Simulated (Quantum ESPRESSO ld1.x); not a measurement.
Species: the radium ion Ra31+. Configuration: [Kr] 4d10 4f11 (the NIST ground configuration).

All-electron calculation, Dirac Kohn-Sham, revPBE, spin-unpolarised, spherical densities, point nucleus; open shells are shared between the two j in proportion to 2j + 1. Program: ld1.x of Quantum ESPRESSO 7.5.

Energy parts (eV):
total: -668984
kinetic: 804429
electron-nucleus: -1656338
Hartree: 193925
exchange-correlation: -11000

Orbitals (lengths in bohr, moments of r in powers of bohr):
| orbital | occ. | eigenvalue (eV) | <r> | small-component weight |
|---|---|---|---|---|
| 1s1/2 | 2 | -105021 | 0.01455 | 1.15e-01 |
| 2s1/2 | 2 | -20078.7 | 0.06039 | 2.69e-02 |
| 2p1/2 | 2 | -19366.8 | 0.04919 | 2.70e-02 |
| 2p3/2 | 4 | -16287.8 | 0.05887 | 2.32e-02 |
| 3s1/2 | 2 | -5697.15 | 0.1568 | 9.20e-03 |
| 3p1/2 | 2 | -5375.86 | 0.1477 | 9.14e-03 |
| 3p3/2 | 4 | -4671.72 | 0.1651 | 8.04e-03 |
| 3d3/2 | 4 | -4158.36 | 0.1427 | 7.93e-03 |
| 3d5/2 | 6 | -4012.10 | 0.1478 | 7.64e-03 |
| 4s1/2 | 2 | -2074.79 | 0.3372 | 3.40e-03 |
| 4p1/2 | 2 | -1931.62 | 0.3355 | 3.31e-03 |
| 4p3/2 | 4 | -1742.60 | 0.3676 | 2.91e-03 |
| 4d3/2 | 4 | -1513.01 | 0.3623 | 2.73e-03 |
| 4d5/2 | 6 | -1476.61 | 0.3716 | 2.63e-03 |
| 4f5/2 | 4.71429 | -1179.08 | 0.3536 | 2.33e-03 |
| 4f7/2 | 6.28571 | -1169.31 | 0.3578 | 2.30e-03 |

The highest occupied level is 4f7/2 at -1169.3 eV. The density falls to 0.001 e/bohr^3 at r = 1.15 bohr. Summed over all electrons, <r^2> = 4.800 bohr^2, which gives a Langevin (diamagnetic) susceptibility term of -3.8 x 10^-6 cm^3/mol.

Run time: the calculation behind this took 0.87 s (wall time) on one thread (processor not recorded).
